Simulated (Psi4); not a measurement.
Psi4 was given this input:
```
memory 2 GB

molecule mol {
0 1
  Si    0.230418   -0.535710   -0.432398
  O     0.839305    0.265017   -1.717908
  C    -1.509042    0.044888    0.013221
  C    -2.168498    1.013117   -0.603349
  C     1.351899   -0.328502    1.076012
  C     0.957838   -0.060070    2.310818
  H     0.241150   -1.906322   -0.938973
  H     0.954396    1.211361   -1.708891
  H    -2.005429   -0.467021    0.828283
  H    -1.735842    1.553644   -1.430943
  H    -3.168690    1.311669   -0.325646
  H     2.415112   -0.454877    0.900526
  H    -0.082816    0.076710    2.556875
  H     1.648648    0.038036    3.135397
}

set basis def2-sv(p)
set reference rks

energy('pbe')
print_variables()
```

Task: What does this run give for the total energy, dipole moment, number of basis functions?

Result: 
The total energy is -521.203929 Ha, the dipole moment comes out as 1.81 D and the number of basis functions is 104.

Task: Roughly what does it cost on one core?

Result: about 19 core-seconds (a rough figure).
